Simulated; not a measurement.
Results of a calculation; reference values are marked as such.
Isoelectronic series with 37 electrons, each ion in its NIST ground configuration. Code: a radial shooting solver on a logarithmic mesh with Libxc functionals. Model: scalar-relativistic Kohn-Sham, PBE, spin-polarised, spherical densities, finite nucleus; open shells are filled with parallel spins first (spin-orbit coupling, left out, can overturn this in heavy ions); Fermi nuclear charge, rms radius of each element as measured or else 0.836 A^(1/3) + 0.57 fm. Total energies (hartree) and mean radii <r> (bohr):

| ion | configuration | E (hartree) | 4p down | 4p up | 4s down | 4s up |
|---|---|---|---|---|---|---|
| Rb | [Kr] 5s1 | -2981.17407 | 1.723 | 1.731 | 1.455 | 1.456 |
| Mo5+ | [Kr] 4d1 | -4043.35105 | 1.173 | 1.174 | 1.075 | 1.077 |
| Ag10+ | [Kr] 4d1 | -5286.02075 | 0.9057 | 0.9060 | 0.8561 | 0.8566 |
| Te15+ | [Kr] 4d1 | -6712.77111 | 0.7431 | 0.7430 | 0.7126 | 0.7127 |
| La20+ | [Kr] 4d1 | -8328.6658 | 0.6315 | 0.6314 | 0.6102 | 0.6102 |
| Sm25+ | [Kr] 4d1 | -10139.8346 | 0.5494 | 0.5493 | 0.5330 | 0.5330 |
| Ho30+ | [Kr] 4d1 | -12153.6533 | 0.4862 | 0.4860 | 0.4724 | 0.4723 |
| Hf35+ | [Kr] 4d1 | -14378.7853 | 0.4358 | 0.4356 | 0.4233 | 0.4232 |
| Ir40+ | [Kr] 4d1 | -16825.6247 | 0.3945 | 0.3944 | 0.3825 | 0.3825 |
| Pb45+ | [Kr] 4d1 | -19506.3657 | 0.3601 | 0.3600 | 0.3480 | 0.3480 |
| Fr50+ | [Kr] 4d1 | -22435.4868 | 0.3309 | 0.3308 | 0.3183 | 0.3183 |
| U55+ | [Kr] 4d1 | -25630.8540 | 0.3058 | 0.3057 | 0.2924 | 0.2924 |
| Bk60+ | [Kr] 4d1 | -29115.3600 | 0.2839 | 0.2838 | 0.2695 | 0.2695 |
| No65+ | [Kr] 4d1 | -32914.3474 | 0.2646 | 0.2646 | 0.2489 | 0.2489 |
| Bh70+ | [Kr] 4d1 | -37062.1663 | 0.2475 | 0.2475 | 0.2303 | 0.2303 |

Run times: 15 timed runs behind this took 0.22 to 0.26 s of wall time each (median 0.24 s), on one thread (processor not recorded).
